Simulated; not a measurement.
Born–Oppenheimer molecular dynamics of C₄H₁₂ClNO₂Si (21 atoms, charge 0, multiplicity 1). It goes on from the last frame of an earlier run, with new velocities.

The calculation used RKS PBE0-D4/STO-3G.

```
ensemble        : NVT, Langevin thermostat
time step       : 0.5 fs
steps asked     : 250
set temperature : 300 K
friction        : 0.005 /fs
seed            : 971381
```

First frame:

```xyz
21
Properties=species:S:1:pos:R:3
Si 0.033 -0.140 -0.208
N -0.026 -0.200 1.505
C -1.211 -0.628 2.266
H -1.782 -1.308 1.633
H -0.810 -1.055 3.213
H -1.791 0.269 2.560
C 0.851 0.710 2.281
H 1.096 0.228 3.240
H 1.736 0.885 1.690
H 0.451 1.732 2.527
O 1.618 -0.004 -0.747
C 2.234 -1.302 -0.911
H 1.788 -1.875 -1.780
H 3.346 -1.157 -1.050
H 2.203 -1.912 0.044
O -0.550 1.270 -0.970
C -1.861 1.570 -0.469
H -2.061 1.286 0.557
H -2.028 2.686 -0.548
H -2.687 1.117 -1.064
Cl -1.042 -1.778 -0.941
```

Problem. How far do the bonds stretch over the last three quarters of this one trajectory? (Pairs bonded in most of those frames.)

Solution. 
```json
{"bond": "Si1–N2", "mean (Å)": "1.725", "spread (Å)": "0.026", "shortest": "1.67", "longest": "1.79"}
{"bond": "Si1–O11", "mean (Å)": "1.693", "spread (Å)": "0.020", "shortest": "1.66", "longest": "1.73"}
{"bond": "Si1–O16", "mean (Å)": "1.695", "spread (Å)": "0.023", "shortest": "1.65", "longest": "1.73"}
{"bond": "Si1–Cl21", "mean (Å)": "2.130", "spread (Å)": "0.020", "shortest": "2.08", "longest": "2.16"}
{"bond": "N2–C3", "mean (Å)": "1.477", "spread (Å)": "0.027", "shortest": "1.43", "longest": "1.53"}
{"bond": "N2–C7", "mean (Å)": "1.479", "spread (Å)": "0.021", "shortest": "1.44", "longest": "1.53"}
{"bond": "C3–H4", "mean (Å)": "1.102", "spread (Å)": "0.023", "shortest": "1.06", "longest": "1.15"}
{"bond": "C3–H5", "mean (Å)": "1.108", "spread (Å)": "0.030", "shortest": "1.06", "longest": "1.17"}
{"bond": "C3–H6", "mean (Å)": "1.111", "spread (Å)": "0.039", "shortest": "1.05", "longest": "1.17"}
{"bond": "C7–H8", "mean (Å)": "1.104", "spread (Å)": "0.011", "shortest": "1.09", "longest": "1.13"}
{"bond": "C7–H9", "mean (Å)": "1.104", "spread (Å)": "0.018", "shortest": "1.07", "longest": "1.14"}
{"bond": "C7–H10", "mean (Å)": "1.109", "spread (Å)": "0.019", "shortest": "1.07", "longest": "1.15"}
{"bond": "O11–C12", "mean (Å)": "1.451", "spread (Å)": "0.014", "shortest": "1.43", "longest": "1.48"}
{"bond": "C12–H13", "mean (Å)": "1.110", "spread (Å)": "0.021", "shortest": "1.07", "longest": "1.15"}
{"bond": "C12–H14", "mean (Å)": "1.107", "spread (Å)": "0.014", "shortest": "1.08", "longest": "1.14"}
{"bond": "C12–H15", "mean (Å)": "1.112", "spread (Å)": "0.020", "shortest": "1.07", "longest": "1.15"}
{"bond": "O16–C17", "mean (Å)": "1.453", "spread (Å)": "0.020", "shortest": "1.41", "longest": "1.49"}
{"bond": "C17–H18", "mean (Å)": "1.111", "spread (Å)": "0.018", "shortest": "1.08", "longest": "1.15"}
{"bond": "C17–H19", "mean (Å)": "1.109", "spread (Å)": "0.034", "shortest": "1.05", "longest": "1.17"}
{"bond": "C17–H20", "mean (Å)": "1.111", "spread (Å)": "0.019", "shortest": "1.08", "longest": "1.15"}
```

Mean temperature of the second half: 219 K. The mean temperature of the second half is 27 % below the set value. A run of 0.12 ps of so small a system gives no equilibrium averages. Limits of this set-up: minimal basis.

The run took 14 min on 1 thread of AMD EPYC 9R45 96-Core Processor (Zen 5) (shared host), peak memory 0.23 GiB.
